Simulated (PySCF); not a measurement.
The 1-electron isoelectronic series, spin-free X2C

All values are computed (PySCF 2.14, energy differences of UHF-based or UKS calculations, no spin-orbit coupling). Each ion has its own even-tempered basis scaled to its charge (20s8p4d4f3g2h for the first); frozen: nothing. Ionisation energies in eV.

```csv
ion,configuration,UHF,"NIST (with spin-orbit, Breit and QED)"
F⁸⁺,1s1 (2S),1103.3,1103.1 (t)
Mg¹¹⁺,1s1 (2S),1963.0,1962.7 (t)
Ti²¹⁺,1s1 (2S),6628.1,6625.8 (t)
Ga³⁰⁺,1s1 (2S),13246.6,13239.5 (t)
Pd⁴⁵⁺,1s1 (2S),29648.6,29622.7 (t)
In⁴⁸⁺,1s1 (2S),33782.3,33750.4 (t)
Ba⁵⁵⁺,1s1 (2S),44611.0,44561.6 (t)
W⁷³⁺,1s1 (2S),80881.5,80755.91 ± 0.14 (t)
U⁹¹⁺,1s1 (2S),132088.2,131816.2 ± 0.5 (t)
```

Question: Interpolate the row of At⁸⁴⁺.

Answer: configuration 1s1 (2S); UHF 110088.7; NIST (with spin-orbit, Breit and QED) 109887.2 ± 1.5 (t).

Each ion has its own basis, so a series isn't perfectly smooth.

NIST values marked (s) are semi-empirical, (t) theoretical. Open shells are high-spin determinants of the terms that Hund's rules give.
